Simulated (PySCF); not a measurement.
# Variants of one PySCF input: NaCd⁺

Base input, run as `OMP_NUM_THREADS=1 python input.py` with PySCF 2.14:

```python
from pyscf import gto, dft

mol = gto.M(
    atom='Na 0 0 0; Cd 0 0 3.229',
    basis='sbkjc',
    ecp={'Na': 'sbkjc', 'Cd': 'sbkjc'},
    charge=1,
    spin=0,
    symmetry=True,
    verbose=4,
)
mf = dft.RKS(mol, xc='b3lyp5')
mf.kernel()
mf.dip_moment()
print('orbital energies (hartree):', mf.mo_energy[..., max(0, mol.nelec[1]-3):mol.nelec[0]+3].round(4))
```

Base result: E(SCF) = -166.872711 Eh, 10 cycles. Stability towards an unrestricted solution was not tested. The bond length is a typed value, not an optimised one. The dipole of an ion depends on the origin.

Hardware: Intel Xeon 6975P-C, 1 thread, shared host. Wall time 1.4 s, peak memory 0.17 GiB.

Each row names what differs from the base; energies in brackets are changes from the base.

| change | result | wall time (s) |
| --- | --- | --- |
| geometry: bond 3.229 → bond 4.036 | E(SCF) = -166.870370 Eh (+0.0637 eV), 10 cycles | 1.7 |
| initial guess: minao → vsap | stops with AssertionError (ECP or PP not supported) | 0.51 |
| core potential: on → off [unsound on purpose] | not converged: SCF after 50 cycles | 4.9 |
| functional: b3lyp5 → x3lyp | E(SCF) = -166.890125 Eh, 10 cycles | 1.4 |
| point-group symmetry: on → off | E(SCF) = -166.872711 Eh (+0.0000 eV), 10 cycles | 1.4 |
| functional: b3lyp5 → bhandhlyp | E(SCF) = -166.810508 Eh, 10 cycles | 1.3 |
| cycle limit: 50 → 2 [unsound on purpose] | not converged: SCF after 2 cycles | 0.77 |
| functional: b3lyp5 → blyp | E(SCF) = -166.839641 Eh, 10 cycles | 1.3 |
| step after the SCF: none → mp2; SCF type: RKS → RHF; functional: b3lyp5 → none (Hartree–Fock); frozen orbitals: default → 0 | E(SCF) = -166.025761 Eh, 11 cycles, E(MP2) − E(SCF) = -0.19965 Eh | 0.68 |
| functional: b3lyp5 → tpssh | E(SCF) = -166.819511 Eh, 10 cycles | 1.9 |
| charge: 1 → 3; SCF type: RKS → UKS [another spin of the ion may lie lower] | E(SCF) = -165.577952 Eh (+35.2322 eV), 8 cycles | 1.9 |
| functional: b3lyp5 → slater, [unsound on purpose] | E(SCF) = -165.290259 Eh, 11 cycles | 0.91 |
| basis set: sbkjc → lanl2dz [with its own core potential] | E(SCF) = -48.048598 Eh, 8 cycles | 0.95 |
| step after the SCF: none → gradient | E(SCF) = -166.872711 Eh (+0.0000 eV), 10 cycles, gradient on the second atom -0.0017 Eh/bohr | 2.1 |
| integration grid: default → 6 | E(SCF) = -166.872715 Eh (-0.0001 eV), 10 cycles | 2.9 |
| spin (2S): 0 → 2; SCF type: RKS → UKS | not converged: SCF after 50 cycles | 6.1 |
| level shift (hartree): none → 1 | not converged: SCF after 50 cycles | 4.1 |
| step after the SCF: none → tda; number of roots: default → 5 | E(SCF) = -166.872711 Eh (+0.0000 eV), 10 cycles, first singlet excitations without spin–orbit coupling 4.65, 5.84, 5.84, 6.47, 7.13 eV | 4.4 |
| functional: b3lyp5 → hse06 | E(SCF) = -166.889395 Eh, 10 cycles | 2 |

**Question.** Order these changes by how far they move the SCF energy from the base, largest first: (1) geometry: bond 3.229 → bond 4.036; (2) integration grid: default → 6; (3) point-group symmetry: on → off.

**Answer.** (1) +0.0637 eV, (2) -0.0001 eV, (3) +0.0000 eV.
